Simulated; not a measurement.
Species: Ga11P11H28 rod of 4 cages (charge 0, multiplicity 1).

Level of theory: PBE-D3(BJ)/def2-SVP.

Input:
```yaml
crystal:
  periodic: [false, false, false]
  atoms:
    - { symbol: Ga, position_ang: [0.625491, -2.189352, -0.820693] }
    - { symbol: P, position_ang: [-0.769559, -3.411077, 0.662573] }
    - { symbol: P, position_ang: [-0.695726, -0.69574, -2.049102] }
    - { symbol: P, position_ang: [2.026519, -0.670784, 0.563217] }
    - { symbol: Ga, position_ang: [-2.15205, -5.009513, -0.616344] }
    - { symbol: Ga, position_ang: [-2.108889, -2.100011, -3.498398] }
    - { symbol: Ga, position_ang: [-2.213618, -2.206565, 2.076881] }
    - { symbol: Ga, position_ang: [-2.191117, 0.62913, -0.826465] }
    - { symbol: Ga, position_ang: [0.583326, 0.581489, -3.607573] }
    - { symbol: Ga, position_ang: [0.681386, 0.691774, 1.900791] }
    - { symbol: Ga, position_ang: [3.453599, 0.611793, -0.835066] }
    - { symbol: P, position_ang: [-3.365925, -3.366029, -1.873812] }
    - { symbol: P, position_ang: [-3.414779, -0.76434, 0.657317] }
    - { symbol: P, position_ang: [-0.681226, -0.659395, 3.281053] }
    - { symbol: P, position_ang: [-0.675212, 2.035178, 0.555388] }
    - { symbol: P, position_ang: [1.981043, 1.979692, -2.063228] }
    - { symbol: Ga, position_ang: [-5.010901, -2.155843, -0.615093] }
    - { symbol: Ga, position_ang: [0.613779, 3.457958, -0.84137] }
    - { symbol: P, position_ang: [2.086925, 2.095559, 3.294742] }
    - { symbol: P, position_ang: [4.68548, 2.099284, 0.70393] }
    - { symbol: Ga, position_ang: [3.607178, 3.609522, 2.208886] }
    - { symbol: P, position_ang: [2.10098, 4.68829, 0.699952] }
    - { symbol: H, position_ang: [1.687746, -3.065743, -1.588265] }
    - { symbol: H, position_ang: [0.093783, -4.148162, 1.538257] }
    - { symbol: H, position_ang: [2.874686, -1.362477, 1.491379] }
    - { symbol: H, position_ang: [-1.122997, -5.804404, -1.519184] }
    - { symbol: H, position_ang: [-3.064354, -5.706835, 0.476194] }
    - { symbol: H, position_ang: [-1.098321, -3.053951, -4.25861] }
    - { symbol: H, position_ang: [-3.067392, -1.082533, -4.243829] }
    - { symbol: H, position_ang: [-2.97274, -2.963137, 3.229462] }
    - { symbol: H, position_ang: [-3.067124, 1.688433, -1.598505] }
    - { symbol: H, position_ang: [1.681784, -0.304449, -4.31765] }
    - { symbol: H, position_ang: [-0.301856, 1.679423, -4.319525] }
    - { symbol: H, position_ang: [4.572179, -0.175461, -1.609661] }
    - { symbol: H, position_ang: [-4.192319, -4.193662, -2.704701] }
    - { symbol: H, position_ang: [-4.154318, 0.099486, 1.530785] }
    - { symbol: H, position_ang: [-1.332032, 0.237496, 4.188558] }
    - { symbol: H, position_ang: [0.202552, -1.288448, 4.216427] }
    - { symbol: H, position_ang: [-1.36893, 2.885802, 1.479813] }
    - { symbol: H, position_ang: [2.848521, 2.843226, -2.811284] }
    - { symbol: H, position_ang: [-5.814008, -1.133746, -1.518116] }
    - { symbol: H, position_ang: [-5.699675, -3.06788, 0.483089] }
    - { symbol: H, position_ang: [-0.168208, 4.577945, -1.61926] }
    - { symbol: H, position_ang: [1.301181, 2.843716, 4.226825] }
    - { symbol: H, position_ang: [2.830972, 1.308085, 4.228625] }
    - { symbol: H, position_ang: [5.649064, 1.383178, 1.484125] }
    - { symbol: H, position_ang: [5.602623, 2.917363, -0.030226] }
    - { symbol: H, position_ang: [4.490521, 4.492528, 3.159572] }
    - { symbol: H, position_ang: [1.385496, 5.654041, 1.478114] }
    - { symbol: H, position_ang: [2.921833, 5.603324, -0.033791] }
basis:
  gaussian: { orbitals: def2-svp }
hamiltonian:
  xc: pbe
  dispersion: d3bj
output:
  orbitals: { seedname: orb }
  forces: true
scf:
  lower_state_search: light
magnetization:
  spin_polarized: false
```

Output:

```
Functional definition: PBE
7806 factors; their error is unknown
mean field evaluation 1: about -678547.0874 eV, gradient 1.0e2 eV
mean field evaluation 2: about -678416.4832 eV, gradient 2.1e2 eV
mean field evaluation 4: about -678561.4083 eV, gradient 2.2e1 eV
mean field evaluation 8: about -678563.3754 eV, gradient 1.4e0 eV
mean field evaluation 16: about -678563.0955 eV, gradient 2.2e-2 eV
mean field -678563.09552454 eV, -24936.7338139409 hartree, gradient 6.0e-5 eV, S^2 0.000000; 0 other end points of the search recorded, 0 dependent functions left out
reference -678563.09563511 eV, -24936.7338180043 hartree; 267, 267 occupied and 423, 423 virtual orbitals, 7806 factors
Total energy: -678566.53094275 eV, -24936.8600632315 hartree
Atom 0 at     0.625491    -2.189352    -0.820693 Å, force    -0.009536    -0.008321    -0.001386 eV/Å
Atom 1 at    -0.769559    -3.411077     0.662573 Å, force     0.013870     0.004637     0.008977 eV/Å
Atom 2 at    -0.695726    -0.695740    -2.049102 Å, force     0.005563     0.009794    -0.017373 eV/Å
Atom 3 at     2.026519    -0.670784     0.563217 Å, force     0.008845     0.006748     0.002309 eV/Å
Atom 4 at    -2.152050    -5.009513    -0.616344 Å, force     0.003863    -0.012802     0.003129 eV/Å
Atom 5 at    -2.108889    -2.100011    -3.498398 Å, force     0.004082     0.002317     0.008176 eV/Å
Atom 6 at    -2.213618    -2.206565     2.076881 Å, force    -0.003100    -0.001948    -0.010425 eV/Å
Atom 7 at    -2.191117     0.629130    -0.826465 Å, force    -0.008098    -0.012101    -0.003015 eV/Å
Atom 8 at     0.583326     0.581489    -3.607573 Å, force    -0.005762    -0.006533     0.005522 eV/Å
Atom 9 at     0.681386     0.691774     1.900791 Å, force    -0.002528    -0.002116    -0.005998 eV/Å
Atom 10 at     3.453599     0.611793    -0.835066 Å, force    -0.015384     0.005960     0.000244 eV/Å
Atom 11 at    -3.365925    -3.366029    -1.873812 Å, force     0.001955     0.002353    -0.008528 eV/Å
Atom 12 at    -3.414779    -0.764340     0.657317 Å, force     0.002363     0.016134     0.011029 eV/Å
Atom 13 at    -0.681226    -0.659395     3.281053 Å, force    -0.006028    -0.004118    -0.003098 eV/Å
Atom 14 at    -0.675212     2.035178     0.555388 Å, force     0.006657     0.008541     0.004298 eV/Å
Atom 15 at     1.981043     1.979692    -2.063228 Å, force     0.004742     0.004343     0.010034 eV/Å
Atom 16 at    -5.010901    -2.155843    -0.615093 Å, force    -0.011878     0.002721     0.004194 eV/Å
Atom 17 at     0.613779     3.457958    -0.841370 Å, force     0.006791    -0.015040     0.000895 eV/Å
Atom 18 at     2.086925     2.095559     3.294742 Å, force    -0.001966    -0.001823    -0.000453 eV/Å
Atom 19 at     4.685480     2.099284     0.703930 Å, force     0.000276     0.003575     0.002519 eV/Å
Atom 20 at     3.607178     3.609522     2.208886 Å, force    -0.000026     0.000872    -0.005270 eV/Å
Atom 21 at     2.100980     4.688290     0.699952 Å, force     0.003624     0.000795     0.002334 eV/Å
Atom 22 at     1.687746    -3.065743    -1.588265 Å, force    -0.000635     0.006229     0.006182 eV/Å
Atom 23 at     0.093783    -4.148162     1.538257 Å, force    -0.003783     0.002064    -0.004760 eV/Å
Atom 24 at     2.874686    -1.362477     1.491379 Å, force     0.001349    -0.001599    -0.002174 eV/Å
Atom 25 at    -1.122997    -5.804404    -1.519184 Å, force    -0.005405     0.004246     0.001648 eV/Å
Atom 26 at    -3.064354    -5.706835     0.476194 Å, force     0.001685     0.002778    -0.007959 eV/Å
Atom 27 at    -1.098321    -3.053951    -4.258610 Å, force    -0.002213    -0.002660    -0.000728 eV/Å
Atom 28 at    -3.067392    -1.082533    -4.243829 Å, force    -0.002322    -0.002940    -0.000407 eV/Å
Atom 29 at    -2.972740    -2.963137     3.229462 Å, force     0.002864     0.003169     0.002978 eV/Å
Atom 30 at    -3.067124     1.688433    -1.598505 Å, force     0.006206    -0.000651     0.006592 eV/Å
Atom 31 at     1.681784    -0.304449    -4.317650 Å, force     0.000018    -0.004142    -0.004850 eV/Å
Atom 32 at    -0.301856     1.679423    -4.319525 Å, force    -0.003878    -0.000366    -0.004207 eV/Å
Atom 33 at     4.572179    -0.175461    -1.609661 Å, force     0.002671    -0.002544     0.000660 eV/Å
Atom 34 at    -4.192319    -4.193662    -2.704701 Å, force    -0.002770    -0.002436     0.000071 eV/Å
Atom 35 at    -4.154318     0.099486     1.530785 Å, force     0.004174    -0.005603    -0.006801 eV/Å
Atom 36 at    -1.332032     0.237496     4.188558 Å, force     0.001197     0.001787     0.003216 eV/Å
Atom 37 at     0.202552    -1.288448     4.216427 Å, force     0.002889    -0.001088     0.002030 eV/Å
Atom 38 at    -1.368930     2.885802     1.479813 Å, force    -0.001188     0.001382    -0.002075 eV/Å
Atom 39 at     2.848521     2.843226    -2.811284 Å, force    -0.004034    -0.003779    -0.002948 eV/Å
Atom 40 at    -5.814008    -1.133746    -1.518116 Å, force     0.003553    -0.003750     0.000319 eV/Å
Atom 41 at    -5.699675    -3.067880     0.483089 Å, force     0.001570     0.001192    -0.006851 eV/Å
Atom 42 at    -0.168208     4.577945    -1.619260 Å, force    -0.002634     0.002438     0.000707 eV/Å
Atom 43 at     1.301181     2.843716     4.226825 Å, force    -0.001828     0.004861     0.003761 eV/Å
Atom 44 at     2.830972     1.308085     4.228625 Å, force     0.005081    -0.001724     0.004022 eV/Å
Atom 45 at     5.649064     1.383178     1.484125 Å, force    -0.000234    -0.001906     0.000932 eV/Å
Atom 46 at     5.602623     2.917363    -0.030226 Å, force     0.001854    -0.000784     0.002084 eV/Å
Atom 47 at     4.490521     4.492528     3.159572 Å, force     0.000657     0.000975    -0.001949 eV/Å
Atom 48 at     1.385496     5.654041     1.478114 Å, force    -0.001922    -0.000644     0.000373 eV/Å
Atom 49 at     2.921833     5.603324    -0.033791 Å, force    -0.001249     0.001505     0.002018 eV/Å
Dipole moment:     2.738856     2.743322     2.805757 e Å
```
